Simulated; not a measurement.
A geometry optimisation was started from the structure below. HP, multiplicity 5.

```xyz
2

P      0.7056    -0.0138     0.0264
H     -0.7056     0.0138    -0.0264
```
Charge 0, spin multiplicity 5.

### Question
What does the optimisation end at, by B3LYP (VWN5)/def2-TZVP, unrestricted?

### Answer
After 14 energy evaluations the energy has fallen by 86.9 kcal/mol and it ends as separated P + H (closest contact P1···H2 6.0 Å). Against the intended bonding: No longer counted as bonds: P1–H2 (1.41 → 6.04 Å). The end point (C∞v): no bound minimum reached, the pieces drift apart.

Final geometry:
```xyz
2

P      3.0197    -0.0591     0.1130
H     -3.0197     0.0591    -0.1130
```

At this level the state lies 76.7 kcal/mol above the end found at multiplicity 3. At the end point <S²> = 6.00. Which piece holds the spin is not read from the run. Distances between the pieces and their soft modes are only loosely converged. Bonds are judged by distance (1.2 times the sum of covalent radii, 1.32 for bridging hydrogen, 1.5 where pieces are held stiffly; atoms across a flat four-ring of two O, N, S or halogen bridges, and doubly bridged s-block atoms, are not joined).
